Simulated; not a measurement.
Program: an electronic-structure code.

The input (input.yaml):

```yaml
crystal:
  periodic: [false, false, false]
  atoms:
    - { symbol: Al, position_ang: [-0.06967, 0.299999, 0.270044] }
    - { symbol: O, position_ang: [-0.566946, -0.873214, 1.486504] }
    - { symbol: H, position_ang: [-1.211861, -1.574435, 1.365909] }
    - { symbol: H, position_ang: [1.474383, 0.293958, -0.142872] }
    - { symbol: H, position_ang: [-1.170686, 0.75332, -0.788046] }
    - { symbol: O, position_ang: [-0.039147, 1.558111, 1.793447] }
    - { symbol: Al, position_ang: [1.058602, 2.842075, 2.267259] }
    - { symbol: H, position_ang: [1.398342, 2.920011, 3.801051] }
    - { symbol: H, position_ang: [1.499823, 3.785801, 1.095634] }
    - { symbol: H, position_ang: [-0.396341, 0.867575, 2.395372] }
basis:
  gaussian: { orbitals: def2-SVP }
hamiltonian:
  xc: b3lyp
  dispersion: d4
neb:
  order_check: false
  images: 0
  f_tol: 0.05
  max_iterations: 8
  final_atoms:
    - { symbol: Al, position_ang: [0.11488097, 0.48347037, 0.18445171] }
    - { symbol: O, position_ang: [-0.50349543, -0.81188001, 1.61526981] }
    - { symbol: H, position_ang: [-1.44448815, -1.04563801, 1.58849057] }
    - { symbol: H, position_ang: [1.35855744, -0.21039568, -0.51346744] }
    - { symbol: H, position_ang: [-1.26612854, 0.6793497, -0.59072843] }
    - { symbol: O, position_ang: [0.46966051, 1.64336335, 1.44565327] }
    - { symbol: Al, position_ang: [1.04346247, 3.03709, 2.22567598] }
    - { symbol: H, position_ang: [0.96358384, 3.06423518, 3.81028418] }
    - { symbol: H, position_ang: [1.61613346, 4.25715412, 1.39437542] }
    - { symbol: H, position_ang: [-0.37566756, -0.22354802, 2.38429692] }
  initial_path:
    images:
      - { positions_ang: [[-0.06967, 0.299999, 0.270044], [-0.566946, -0.873214, 1.486504], [-1.211861, -1.574435, 1.365909], [1.474383, 0.293958, -0.142872], [-1.170686, 0.75332, -0.788046], [-0.039147, 1.558111, 1.793447], [1.058602, 2.842075, 2.267259], [1.398342, 2.920011, 3.801051], [1.499823, 3.785801, 1.095634], [-0.396341, 0.867575, 2.395372]] }
      - { positions_ang: [[-0.03741507, 0.21767882, 0.20667415], [-0.45810799, -0.64553526, 1.64911233], [-1.17951165, -1.22639339, 1.62364726], [1.47392227, 0.18828476, -0.2663], [-1.18151314, 0.57030507, -0.81184347], [0.02259499, 1.65703273, 1.5016738], [0.97545216, 2.75373641, 2.26120477], [1.31475291, 2.54869028, 3.68635201], [1.3354469, 3.84227047, 1.46188923], [-0.28912238, 0.9671311, 2.23189192]] }
      - { positions_ang: [[-0.00516014, 0.13535865, 0.1433043], [-0.34926997, -0.41785651, 1.81172067], [-1.14716231, -0.87835177, 1.88138552], [1.47346153, 0.08261152, -0.38972801], [-1.19234028, 0.38729014, -0.83564093], [0.08433699, 1.75595447, 1.2099006], [0.89230232, 2.66539782, 2.25515054], [1.23116382, 2.17736956, 3.57165301], [1.1710708, 3.89873994, 1.82814445], [-0.18190377, 1.0666872, 2.06841185]] }
      - { positions_ang: [[0.02709479, 0.05303847, 0.07993444], [-0.24043196, -0.19017777, 1.974329], [-1.11481296, -0.53031016, 2.13912378], [1.4730008, -0.02306172, -0.51315601], [-1.20316742, 0.20427521, -0.8594384], [0.14607898, 1.8548762, 0.9181274], [0.80915248, 2.57705922, 2.24909631], [1.14757473, 1.80604884, 3.45695402], [1.00669471, 3.95520942, 2.19439968], [-0.07468515, 1.1662433, 1.90493177]] }
      - { positions_ang: [[0.05934972, -0.02928171, 0.01656459], [-0.13159395, 0.03750097, 2.13693734], [-1.08246361, -0.18226855, 2.39686204], [1.47254007, -0.12873495, -0.63658401], [-1.21399456, 0.02126027, -0.88323586], [0.20782097, 1.95379793, 0.6263542], [0.72600264, 2.48872063, 2.24304208], [1.06398564, 1.43472812, 3.34225502], [0.84231861, 4.01167889, 2.5606549], [0.03253346, 1.26579939, 1.7414517]] }
      - { positions_ang: [[0.07323253, 0.09890631, 0.05853637], [-0.22456932, -0.17484427, 2.00652046], [-1.17296975, -0.39811091, 2.19476917], [1.44404441, -0.14915013, -0.60580487], [-1.22702805, 0.18578263, -0.810109], [0.27328085, 1.87618929, 0.83117896], [0.8053676, 2.62581297, 2.23870056], [1.03888519, 1.84210489, 3.45926231], [1.03577232, 4.0730477, 2.26908503], [-0.06951679, 0.89346254, 1.902163]] }
      - { positions_ang: [[0.08711535, 0.22709433, 0.10050815], [-0.31754469, -0.38718952, 1.87610358], [-1.26347588, -0.61395328, 1.9926763], [1.41554875, -0.16956532, -0.57502573], [-1.24006155, 0.35030499, -0.73698214], [0.33874074, 1.79858064, 1.03600373], [0.88473256, 2.76290532, 2.23435903], [1.01378474, 2.24948165, 3.5762696], [1.22922604, 4.1344165, 1.97751516], [-0.17156705, 0.52112569, 2.06287431]] }
      - { positions_ang: [[0.10099816, 0.35528235, 0.14247993], [-0.41052006, -0.59953477, 1.74568669], [-1.35398202, -0.82979564, 1.79058344], [1.38705309, -0.1899805, -0.54424658], [-1.25309504, 0.51482735, -0.66385528], [0.40420062, 1.72097199, 1.2408285], [0.96409752, 2.89999766, 2.23001751], [0.98868429, 2.65685842, 3.69327689], [1.42267975, 4.19578531, 1.68594529], [-0.27361731, 0.14878883, 2.22358562]] }
      - { positions_ang: [[0.11488097, 0.48347037, 0.18445171], [-0.50349543, -0.81188001, 1.61526981], [-1.44448815, -1.04563801, 1.58849057], [1.35855744, -0.21039568, -0.51346744], [-1.26612854, 0.6793497, -0.59072843], [0.46966051, 1.64336335, 1.44565327], [1.04346247, 3.03709, 2.22567598], [0.96358384, 3.06423518, 3.81028418], [1.61613346, 4.25715412, 1.39437542], [-0.37566756, -0.22354802, 2.38429692]] }
```

Run as:

```bash
$ dft run input.yaml --threads 2 --pin off --max-ram 3072MiB --backend cpu --events-out ev --progress --plain --runs-dir out
```

Q: Does this input run?

A: The input was rejected before any iteration.

```
Error: 2 input errors — fix all and re-run
  1. invalid value for `neb.images`: must be ≥ 1; got 0
  2. invalid value for `neb.initial_path`: its number of entries is 9 where neb.images is 0 — a listed band holds both endpoints and every movable image in path order, neb.images + 2 = 2 entries, and is never re-spaced: set neb.images to 7, or list 2 entries
```

Run time: the B3LYP-D4/def2-SVP path search behind this (10 atoms in its input) lasted 0.03 s of wall time on 2 threads of Arm Neoverse V1. The host was shared, and the program was a development build.
